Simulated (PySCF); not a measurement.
Deprotonation sites of `CO[SiH2]C` (C2H8OSi)

Parent: `CO[SiH2]C` (C2H8OSi). Non-hydrogen atoms are numbered in `[CH3:1][O:2][SiH2:3][CH3:4]`.

These are calculated values, M06-2X/ma-def2-TZVP in PySCF (grid level 3) at geometries from PBE0-D3(BJ)/def2-SVP. The prefix ma- adds one diffuse s and one diffuse p function on all atoms but H. Thermal corrections: PBE0-D3(BJ)/def2-SVP frequencies, unscaled, ideal gas at 298.15 K and 1 bar, quasi-RRHO entropy.

```jsonl
{"site": "Si3 (silicon)", "product": "CO[SiH-]C", "ΔH(acid) / eV": "16.56", "ΔG(acid) / eV": "16.23", "gas share": "99.4 %", "above best in diethyl ether / eV": "0.000"}
{"site": "C4 (methyl carbon)", "product": "[CH2-][SiH2]OC", "ΔH(acid) / eV": "16.67", "ΔG(acid) / eV": "16.36", "gas share": "0.6 %", "above best in diethyl ether / eV": "0.064"}
{"site": "C1 (methyl carbon)", "product": "[CH2-]O[SiH2]C", "ΔH(acid) / eV": "17.67", "ΔG(acid) / eV": "17.35", "gas share": "< 0.1 %", "above best in diethyl ether / eV": "0.901"}
```

ΔH and ΔG refer to AH → A⁻ + H⁺ in the gas phase. Shares are Boltzmann weights among the listed products; an error of 10 kJ/mol changes a ratio about 56-fold. Sites whose products fell apart, merged with another or lost in a GFN2-xTB screen aren't listed. Values in solvent are IEF-PCM free energies relative to the most favourable product.

Of the listed sites Si3 (silicon) is favoured in the gas phase, 0.13 eV ahead of C4 in free energy.

In diethyl ether the product from Si3 is solvated 1.73 eV more strongly than the parent (electrostatics only).

Known limits: structures of the anions come from def2-SVP, which lacks diffuse functions.

The PySCF run behind this (12 atoms in its input) took 17 min on one thread of Intel Xeon Platinum 8259CL, with a peak memory of 0.65 GiB. The host was shared with other jobs.
